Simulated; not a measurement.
Results of a calculation; reference values are marked as such.
Species: Li2+. Configuration: 1s0.5 2p0.5 (fractional occupations, a model configuration). Level of theory: scalar-relativistic Kohn-Sham, PBE, spin-polarised, spherical densities, point nucleus; open shells are filled with parallel spins first (a radial shooting solver on a logarithmic mesh with Libxc functionals).

Radial electron density D(r) = 4 pi r^2 rho(r):

```
   r/bohr * D(r) (the largest magnitude, 0.849, reaches the edge; | marks zero)
  0.04315 |    *
  0.05228 |      *
  0.06284 |         *
  0.07614 |             *
  0.09226 |                 *
   0.1109 |                       *
   0.1344 |                             *
   0.1615 |                                    *
   0.1957 |                                           *
   0.2371 |                                                 *
    0.285 |                                                     *
   0.3454 |                                                      *
   0.4185 |                                                   *
    0.503 |                                              *
   0.6095 |                                      *
   0.7326 |                              *
   0.8877 |                       *
    1.076 |                    *
    1.293 |                  *
    1.567 |                 *
    1.883 |              *
    2.282 |          *
    2.765 |     *
    3.323 |  *
    4.026 |*
    4.879 *
    5.864 *
```

D(r) has 1 maximum, at r = 0.334 bohr.

The calculation behind this took 0.05 s on one thread of Intel Xeon Platinum 8375C. The host was shared, so the time is rough.
